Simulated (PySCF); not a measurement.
Compound: methyl 2-hexynoate, C₇H₁₀O₂.
Numbering: `[CH3:1][CH2:2][CH2:3][C:4]#[C:5][C:6](=[O:7])[O:8][CH3:9]` (hydrogens: H10, H11, H12 on C1; H13, H14 on C2; H15, H16 on C3; H17, H18, H19 on C9)

Computed with PySCF 2.14.0, PBE0-D3(BJ)/def2-SVP geometry optimisation, gas phase.

(1) List the bond lengths, angles and torsions at this level.

## Answers

(1) 
```csv
bond,length (pm),order
C1–C2,151.9,single
C2–C3,153.3,single
C3–C4,145.4,single
C4≡C5,121.3,triple
C5–C6,144.7,single
C6=O7,120.4,double
C6–O8,133.7,single
O8–C9,141.7,single
"C1–H10, C1–H11, C1–H12",110.1,single
"C2–H13, C2–H14",110.2,single
"C3–H15, C3–H16",110.4,single
"C9–H17, C9–H18, C9–H19",109.9,single
```

Bonds in one row agree within 1 pm and their mean is given. Orders are formal, as drawn. A selection of angles:
```csv
angle,degrees
C1–C2–C3,113.5
C2–C3–C4,113.8
C3–C4–C5,178.9
C4–C5–C6,176.4
C5–C6–O7,124.4
C5–C6–O8,111.5
O7–C6–O8,124.0
C6–O8–C9,115.3
```

Torsions: C1–C2–C3–C4 62° (synclinal); C5–C6–O8–C9 179° (antiperiplanar). The mirror-image conformer, all signs reversed, is as good.

Of the pairs four or more bonds apart, C4···H12 is among the closest relative to their van der Waals radii: 2.76 Å, 95 % of the sum of Bondi's values. The C–C distances run from 1.213 Å (C4≡C5, drawn triple) to 1.533 Å (C2–C3, drawn single), a spread of 0.320 Å. The C–O distances run from 1.204 Å (C6=O7, drawn double) to 1.417 Å (O8–C9, drawn single), a spread of 0.213 Å.

Point group: C1 (no symmetry element, even within 0.4 Å). No PBE0-D3(BJ)/def2-SVP frequencies stand behind this structure, so it isn't proved a minimum. The numbers are those of one conformer.

Cost: about 2.4 min of CPU time on one thread; the machine was shared, so the figure is rough. These figures are those of the optimisation.
